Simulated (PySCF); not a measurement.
# Dipole moment and polarisability of `C#C[Si@@H](C)[C@H](F)C=O`

C5H7FOSi.
Geometry (GFN2-xTB, Å), atoms numbered from 1 in this order:
```xyz
15
C5H7FOSi angstrom
C     -1.1951    2.5553   -0.7655
C     -0.4854    1.5839   -0.7716
Si     0.5753    0.0696   -0.7619
C      1.9392    0.1664    0.5464
C     -0.6170   -1.4022   -0.2595
F     -1.5029   -1.6329   -1.2947
C     -1.3339   -1.0292    0.9725
O     -0.8355   -0.9806    2.0682
H     -1.8129    3.4074   -0.7575
H      1.0229   -0.2471   -2.1219
H      2.5133    1.0820    0.4455
H      2.6308   -0.6685    0.4663
H      1.5120    0.1464    1.5463
H     -0.0321   -2.3153   -0.1289
H     -2.3829   -0.7271    0.7943
```

Level: PBE0/def2-SVPD (PySCF), static field, nuclei fixed, core orbitals frozen in the response. The polarisability tensor in these axes (au):

```
x   88.16 -8.44  1.96
y   -8.44 89.11 -3.64
z    1.96 -3.64 81.13
```

**Question.** What are the eigenvalues, a third of the trace, and Δα (Δα² = ½Σ(αi − αj)² over the three pairs)?

**Answer.** Principal values 79.13, 81.24 and 98.03 au; mean 86.14 au = 12.76 Å³ = 14.20 × 10⁻⁴⁰ C²·m²/J; Δα = 17.94 au (21 % of the mean).

**Question.** What is the dipole moment, and where does it point?

**Answer.** (1.07, 0.86, -1.04) D, 1.72 D in size, pointing from the negative to the positive side. Measured along this direction, the outermost atoms are H15 and O8 at the negative end and H11 and H10 at the positive end.

**Question.** Form Σ f/ω² (atomic units) for the 8 lowest TDDFT singlets, given as eV and f, and set it beside the mean polarisability, which is this sum over all singlets: 4.24, 0.0025; 5.96, 0.0184; 6.13, 0.0108; 6.16, 0.0116; 6.32, 0.0082; 6.38, 0.0110; 6.56, 0.0043; 6.63, 0.0062.

**Answer.** They add up to 1.46 au, 1.7 % of the 86.14 au; the largest single term is 0.38 au, from the state at 5.96 eV. Terms in order: 0.10, 0.38, 0.21, 0.23, 0.15, 0.20, 0.07, 0.10 au. Higher excitations give the rest. The strengths listed sum to 0.073.

**Question.** Along which axes do the principal values lie, and how far do the nuclei extend along each?

**Answer.** Largest value along (-0.66, 0.72, -0.23), where the nuclei span 6.13 Å; middle along (-0.63, -0.36, 0.69), 4.33 Å; least along (0.41, 0.60, 0.69), 4.47 Å. 

**Question.** Orientational against electronic polarisability at 400 K (dilute gas, rigid molecules)?

**Answer.** In Gaussian units μ²/3kT = 17.92 Å³ against 12.76 Å³, a ratio of 1.40; the Debye molar polarisation (4π/3)N_A(α + μ²/3kT) is 77.4 cm³/mol, leaving out the vibrational part.

Isolated species at its GFN2-xTB geometry (one conformer only).

Time and hardware: the TDDFT PBE0/def2-SVPD run behind this (15 atoms in its input) took 52 s (wall time) on one thread of Arm Neoverse V1, with a peak memory of 1 GiB. The host was shared, so the time is rough.
